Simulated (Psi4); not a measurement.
C$_{9}$H$_{11}$, charge +1, singlet, at a GFN2-xTB geometry (a state made from the parent by changing its charge); B3LYP/def2-SVPD in Psi4 1.11.

Here is a job for Psi4.
```
memory 2 GB

molecule {
1 1
  C    -0.79934073    2.70015023   -0.40966888
  C    -0.41640179    1.40659339   -0.21340944
  C    -1.39458688    0.38299316    0.02756603
  C    -1.01167587   -0.92325683    0.22600443
  C    -1.99528289   -2.01170796    0.47846546
  C     0.36250764   -1.22454049    0.18578823
  C     1.36247301   -0.26172591   -0.04621793
  C     2.79150871   -0.67792023   -0.07039299
  C     0.97256782    1.04257523   -0.24385437
  H    -1.83930093    2.99061929   -0.38994724
  H    -0.07674694    3.48173590   -0.59204349
  H    -2.43787190    0.66048195    0.04973633
  H    -1.90960154   -2.78164773   -0.28684968
  H    -3.01330568   -1.63493882    0.48191826
  H    -1.79426237   -2.48581031    1.43798280
  H     0.66664538   -2.25190914    0.34166140
  H     2.95255257   -1.42686105   -0.84434928
  H     3.44830619    0.16551947   -0.25897682
  H     3.06789174   -1.13102363    0.88048321
  H     1.70507933    1.81487052   -0.42529872
}

set basis def2-svpd

energy('b3lyp')
print_variables()
```

Problem. What does Psi4 print? Leave out banner, timings and long lists.

Solution. 
```
   => Loading Basis Set <=

    Name: DEF2-SVPD
    Role: ORBITAL
    Keyword: BASIS

         ---------------------------------------------------------
                                   SCF
               by Justin Turney, Rob Parrish, Andy Simmonett
                          and Daniel G. A. Smith
                              RKS Reference
         ---------------------------------------------------------

  ==> Geometry <==

    Molecular point group: c1
    Full point group: C1

    Geometry (in Angstrom), charge = 1, multiplicity = 1:

       Center              X                  Y                   Z               Mass
    ------------   -----------------  -----------------  -----------------  -----------------
         C           -0.792930531002     2.678496761710    -0.406383599102    12.000000000000
         C           -0.409991591002     1.384939921710    -0.210124159102    12.000000000000
         C           -1.388176681002     0.361339691710     0.030851310898    12.000000000000
         C           -1.005265671002    -0.944910298290     0.229289710898    12.000000000000
         C           -1.988872691002    -2.033361428290     0.481750740898    12.000000000000
         C            0.368917838998    -1.246193958290     0.189073510898    12.000000000000
         C            1.368883208998    -0.283379378290    -0.042932649102    12.000000000000
         C            2.797918908998    -0.699573698290    -0.067107709102    12.000000000000
         C            0.978978018998     1.020921761710    -0.240569089102    12.000000000000
         H           -1.832890731002     2.968965821710    -0.386661959102     1.007825032230
         H           -0.070336741002     3.460082431710    -0.588758209102     1.007825032230
         H           -2.431461701002     0.638828481710     0.053021610898     1.007825032230
         H           -1.903191341002    -2.803301198290    -0.283564399102     1.007825032230
         H           -3.006895481002    -1.656592288290     0.485203540898     1.007825032230
         H           -1.787852171002    -2.507463778290     1.441268080898     1.007825032230
         H            0.673055578998    -2.273562608290     0.344946680898     1.007825032230
         H            2.958962768998    -1.448514518290    -0.841063999102     1.007825032230
         H            3.454716388998     0.143866001710    -0.255691539102     1.007825032230
         H            3.074301938998    -1.152677098290     0.883768490898     1.007825032230
         H            1.711489528998     1.793217051710    -0.422013439102     1.007825032230

  Running in c1 symmetry.

  Rotational constants: A =      0.06277  B =      0.05880  C =      0.03070 [cm^-1]
  Rotational constants: A =   1881.76298  B =   1762.71711  C =    920.42487 [MHz]
  Nuclear repulsion =  410.737430194073227

  Charge       = 1
  Multiplicity = 1
  Electrons    = 64
  Nalpha       = 32
  Nbeta        = 32

  ==> Algorithm <==

  SCF Algorithm Type is DF.
  DIIS enabled.
  MOM disabled.
  Fractional occupation disabled.
  Guess Type is SAD.
  Energy threshold   = 1.00e-06
  Density threshold  = 1.00e-06
  Integral threshold = 1.00e-12

  ==> Primary Basis <==

  Basis Set: DEF2-SVPD
    Blend: DEF2-SVPD
    Number of shells: 116
    Number of basis functions: 268
    Number of Cartesian functions: 286
    Spherical Harmonics?: true
    Max angular momentum: 2

  ==> DFT Potential <==

   => LibXC <=

    Version 7.1.2
    S. Lehtola, C. Steigemann, M. J. T. Oliveira, and M. A. L. Marques,  SoftwareX 7, 1–5 (2018) (10.1016/j.softx.2017.11.002)

   => Composite Functional: B3LYP <=

    B3LYP Hyb-GGA Exchange-Correlation Functional

    P. J. Stephens, F. J. Devlin, C. F. Chabalowski, and M. J. Frisch,  J. Phys. Chem. 98, 11623 (1994) (10.1021/j100096a001)

    Deriv               =              1
    GGA                 =           TRUE
    Meta                =          FALSE

    Exchange Hybrid     =           TRUE
    MP2 Hybrid          =          FALSE

   => Exchange Functionals <=

    0.0800   Slater exchange
    0.7200         Becke 88

   => Exact (HF) Exchange <=

    0.2000               HF

   => Correlation Functionals <=

    0.1900   Vosko, Wilk & Nusair (VWN5_RPA)
    0.8100   Lee, Yang & Parr

   => LibXC Density Thresholds  <==

    XC_HYB_GGA_XC_B3LYP:  1.00E-15

   => Molecular Quadrature <=

    Radial Scheme          =       TREUTLER
    Pruning Scheme         =           NONE
    Nuclear Scheme         =       TREUTLER

    Blocking Scheme        =         OCTREE
    BS radius alpha        =              1
    Pruning alpha          =              1
    Radial Points          =             75
    Spherical Points       =            302
    Total Points           =         421948
    Total Blocks           =           3070
    Max Points             =            256
    Max Functions          =            259
    Weights Tolerance      =       1.00E-15

   => Loading Basis Set <=

    Name: (DEF2-SVPD AUX)
    Role: JKFIT
    Keyword: DF_BASIS_SCF

  ==> Integral Setup <==

  SCF_SUBTYPE=INCORE selected. In-core MEM_DF algorithm will be used.
  Using in-core AOs.

  ==> MemDFJK: Density-Fitted J/K Matrices <==

    J tasked:                   Yes
    K tasked:                   Yes
    wK tasked:                   No
    Algorithm:                 Core
    Schwarz Cutoff:           1E-12
    Mask sparsity (%):       4.1407
    Fitting Condition:        1E-10

   => Auxiliary Basis Set <=

  Basis Set: (DEF2-SVPD AUX)
    Blend: DEF2-UNIVERSAL-JKFIT
    Number of shells: 291
    Number of basis functions: 873
    Number of Cartesian functions: 1021
    Spherical Harmonics?: true
    Max angular momentum: 4

  Minimum eigenvalue in the overlap matrix is 8.1121646317E-06.
  Reciprocal condition number of the overlap matrix is 6.3950674797E-07.
    Using symmetric orthogonalization.

  ==> Pre-Iterations <==

  SCF Guess: Superposition of Atomic Densities via on-the-fly atomic UHF (no occupation information).

   -------------------------
    Irrep   Nso     Nmo
   -------------------------
     A        268     268
   -------------------------
    Total     268     268
   -------------------------

  ==> Iterations <==

                           Total Energy        Delta E     RMS |[F,P]|

   @DF-RKS iter SAD:  -348.77164883758553   -3.48772e+02   0.00000e+00
   @DF-RKS iter   1:  -348.58072420969290    1.90925e-01   3.48166e-03 ADIIS/DIIS
   @DF-RKS iter   2:  -348.44763849192168    1.33086e-01   3.78453e-03 ADIIS/DIIS
   @DF-RKS iter   3:  -348.99967122808562   -5.52033e-01   1.16245e-03 ADIIS/DIIS
   @DF-RKS iter   4:  -349.05729647880349   -5.76253e-02   3.85351e-04 ADIIS/DIIS
   @DF-RKS iter   5:  -349.06309188524654   -5.79541e-03   1.40927e-04 ADIIS/DIIS
   @DF-RKS iter   6:  -349.06379548786265   -7.03603e-04   3.73739e-05 DIIS
   @DF-RKS iter   7:  -349.06384095762718   -4.54698e-05   1.63744e-05 DIIS
   @DF-RKS iter   8:  -349.06385086898740   -9.91136e-06   2.14303e-06 DIIS
   @DF-RKS iter   9:  -349.06385099840867   -1.29421e-07   1.06512e-06 DIIS
   @DF-RKS iter  10:  -349.06385103846691   -4.00582e-08   1.84984e-07 DIIS
  Energy and wave function converged.

  ==> Post-Iterations <==

   Electrons on quadrature grid:
      Ntotal   =   64.0000169989 ; deviation = 1.700e-05

    Orbital Energies [Eh]
    ---------------------

    Doubly Occupied:

[...]
    Virtual:

[...]
    Final Occupation by Irrep:
              A
    DOCC [    32 ]
    NA   [    32 ]
    NB   [    32 ]

  @DF-RKS Final Energy:  -349.06385103846691

   => Energetics <=

    Nuclear Repulsion Energy =            410.7374301940732266
    One-Electron Energy =               -1270.7099173723904642
    Two-Electron Energy =                 553.4719762561276184
    DFT Exchange-Correlation Energy =     -42.5633401162773097
    Empirical Dispersion Energy =           0.0000000000000000
    VV10 Nonlocal Energy =                  0.0000000000000000
    Total Energy =                       -349.0638510384669075

Computation Completed

Properties will be evaluated at   0.000000,   0.000000,   0.000000 [a0]

Properties computed using the SCF density matrix

 Multipole Moments:

 ------------------------------------------------------------------------------------
     Multipole            Electronic (a.u.)      Nuclear  (a.u.)        Total (a.u.)
 ------------------------------------------------------------------------------------

 L = 1.  Multiply by 2.5417464519 to convert [e a0] to [Debye]
 Dipole X            :         -1.0468974            0.7873788           -0.2595186
 Dipole Y            :          3.5363897           -2.6597431            0.8766466
 Dipole Z            :         -0.5365438            0.4035383           -0.1330055
 Magnitude           :                                                    0.9238775

 ------------------------------------------------------------------------------------

  Variable Map:
  ----------------------------------------------------------------------------
[...]
  Array Variable Map:
  ----------------------------------------------------------------------------
[...]
[...]
```
